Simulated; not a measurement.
Values are calculated unless marked as measured or tabulated.
Species: Kr4+. Configuration: [Ar] 3d10 4s2 4p2. Code: a radial shooting solver on a logarithmic mesh with Libxc functionals. Model: scalar-relativistic Kohn-Sham, r2SCAN, spin-unpolarised, spherical densities, finite nucleus; meta-GGA in the generalised Kohn-Sham scheme; Fermi nuclear charge, rms radius 4.1884 fm.

Unscreened Slater integrals over Kohn-Sham orbitals (cm^-1). Empty in this configuration: 4d.

integral    value
F0(4p,4p)  123660
F2(4p,4p)   66127
F0(4p,4s)  129850
G1(4p,4s)   88530
F0(4p,3d)  158720
F2(4p,3d)   36320
G1(4p,3d)   12354
G3(4p,3d)   11581
F0(4p,3p)  159080
F2(4p,3p)   35387
G0(4p,3p)  9052.8
G2(4p,3p)   10622
F0(4p,4d)  106850
F2(4p,4d)   53489
G1(4p,4d)   65717
G3(4p,4d)   40620
F0(4s,4s)  137350
F0(4s,3d)  173770
G2(4s,3d)   15426
F0(4s,3p)  174240
G1(4s,3p)   12833
F0(4s,4d)  110480
G2(4s,4d)   46308
F0(3d,3d)  364240
F2(3d,3d)  175630
F4(3d,3d)  110760
F0(3d,3p)  363960
F2(3d,3p)  175420
G1(3d,3p)  210830
G3(3d,3p)  131440
F0(3d,4d)  127840
F2(3d,4d)   23256
F4(3d,4d)   10144
G0(3d,4d)  8557.1
G2(3d,4d)  9108.0
G4(3d,4d)  6717.1
F0(3p,3p)  367470
F2(3p,3p)  184690
F0(3p,4d)  127730
F2(3p,4d)   21804
G1(3p,4d)  6521.1
G3(3p,4d)  5700.8
F0(4d,4d)   95921
F2(4d,4d)   49947
F4(4d,4d)   33266

Derived for the open shells (J is the average intra-shell exchange parameter used in DFT+U). 4p: J = F2/5 = 13230 cm^-1; in LS coupling 1D lies 6 F2/25 = 15870 cm^-1 above 3P.

Run time: the calculation behind this took 0.12 s on one thread of Arm Neoverse N1. The host was shared, so the time is rough.
